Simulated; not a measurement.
The gradient vanishes at this geometry of C3H6Si3 (point group Cs).

```xyz
12

Si    -2.1932     0.7571    -0.2458
Si     1.6694    -0.9618     1.4573
C     -0.3647     0.4512    -0.0408
Si     1.9540    -0.9549    -1.0519
C      0.2218    -0.8038     0.0221
C      2.9558    -0.4276     0.3341
H     -2.4655     1.5511    -1.4877
H     -2.7363     1.5426     0.9097
H     -2.9040    -0.5563    -0.3308
H      0.2973     1.3237     0.0365
H     -0.4587    -1.6634    -0.0574
H      4.0241    -0.2577     0.4547
```
Charge 0, spin multiplicity 1.

Task: Minimum or saddle, according to PBE/def2-TZVP, restricted as run?

Result: Minimum. Vibrational wavenumbers (cm⁻¹): 77, 90, 104, 203, 248, 285 (the lowest ones).
